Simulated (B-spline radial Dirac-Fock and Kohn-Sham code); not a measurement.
X-ray scattering factor of Mt⁸⁺

System: meitnerium as Mt⁸⁺, 1s2 2s2 2p6 3s2 3p6 3d10 4s2 4p6 4d10 4f14 5s2 5p6 5d10 5f14 6s2 6p6 6d1 (predicted ground configuration).

Model: configuration-average Dirac-Fock orbitals. Program: a B-spline atomic structure program. f₀ is the Fourier transform of the spherical electron density, S the Waller-Hartree incoherent function, and s = sin θ/λ.

| s (Å⁻¹) | f₀ | S |
| --- | --- | --- |
| 0 | 101.000 | 0.000 |
| 0.05 | 100.385 | 0.589 |
| 0.1 | 98.600 | 2.220 |
| 0.15 | 95.805 | 4.554 |
| 0.2 | 92.233 | 7.213 |
| 0.25 | 88.147 | 9.913 |
| 0.3 | 83.797 | 12.522 |
| 0.35 | 79.398 | 15.014 |
| 0.4 | 75.109 | 17.410 |
| 0.45 | 71.037 | 19.731 |
| 0.5 | 67.243 | 21.977 |
| 0.6 | 60.558 | 26.209 |
| 0.7 | 55.004 | 30.093 |
| 0.8 | 50.389 | 33.698 |
| 0.9 | 46.514 | 37.080 |
| 1 | 43.214 | 40.246 |
| 1.1 | 40.363 | 43.205 |
| 1.2 | 37.860 | 45.982 |
| 1.4 | 33.590 | 51.059 |
| 1.6 | 29.957 | 55.461 |
| 1.8 | 26.735 | 59.122 |
| 2 | 23.862 | 62.140 |
| 2.5 | 18.300 | 68.074 |
| 3 | 14.960 | 72.986 |
| 3.5 | 13.010 | 77.213 |
| 4 | 11.589 | 80.684 |
| 5 | 9.051 | 85.595 |
| 6 | 7.019 | 88.853 |

f₀ starts at the number of electrons, 101, and has fallen to half at s ≈ 0.80 Å⁻¹. The sum of ⟨r²⟩ over the electrons is 33.62 bohr².

Values without a named source are computed, but for edge energies of neutral atoms, which are taken from tables.
